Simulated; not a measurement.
Reactions of CH₅FN₂OSi, SMILES `C=N[Si](N)(O)F`.

Gas-phase electronic energies from the program, PBE0-D4/def2-TZVP geometries. CCSD(T)/CBS adds triple-zeta CCSD(T) − MP2 to the extrapolated MP2 energy (def2 sets, frozen cores). DFT in def2-TZVPP. For Br, Ge outer-core shells are correlated without core-valence functions, which leaves a few kJ/mol of doubt a bond. Scalar relativity is left out up to krypton. Each species was taken in one conformer, which may not be the lowest.

```
                                                                              reaction  B2PLYP (kJ/mol)  CCSD(T)/CBS(def2) (kJ/mol)
           `C=N[Si](N)(O)F` + `C=C[SiH2][GeH3]` → `C=C[Si](N)(O)F` + `C=N[SiH2][GeH3]`               13                          13
                               `C=N[Si](N)(O)F` + `CC#CO` → `N[Si](O)(O)F` + `C=NC#CC`             -129                        -127
                         `C=N[Si](N)(O)F` + `B[SiH2]F` → `N[Si](O)(F)F` + `B[SiH2]N=C`              -14                         -14
                                 `C=N[Si](N)(O)F` + `BSBC` → `BS[Si](N)(O)F` + `C=NBC`              -45                         -41
                         `C=N[Si](N)(O)F` + `C[SiH2]F` → `C[Si](N)(O)F` + `C=N[SiH2]F`               -3                          -2
              `C=N[Si](N)(O)F` + `N[CH2][GeH3]` → `C=N[SiH](O)F` + `N[CH2][GeH2][NH2]`               71                          72
         `C=N[Si](N)(O)F` + `C[CH2][GeH2][CH3]` → `CC[Si](N)(O)F` + `C=[N][GeH2][CH3]`               28                          30
             `C=N[Si](N)(O)F` + `O[Si](F)(Cl)Br` → `N[Si](O)(F)Br` + `C=N[Si](O)(F)Cl`               -9                          -9
`C=N[Si](N)(O)F` + `[CH3][Al]([NH2])[NH2]` → `C=N[Si](N)(N)F` + `[CH3][Al]([NH2])[OH]`               -9                          -8
                                `C=N[Si](N)(O)F` + `CBCC` → `C=N[SiH](N)O` + `CBC(C)F`              237                         242
```

Largest T1 diagnostic: 0.014, for `C=NBC`.

Wall times of runs on species here (6 to 14 atoms): PBE0-D4/def2-TZVPP single point (31 runs), 1.1 to 18 s each on 2 to 4 threads, plus one NVIDIA H100 GPU for one of the runs; PBE0-D4/def2-TZVP vibrational analysis (22 runs), 31 s to 6.1 min each on 2 to 4 threads. They ran on various AMD EPYC, Arm Neoverse and Intel Xeon processors (where recorded). Some hosts and some GPUs were shared, and the program was a development build.
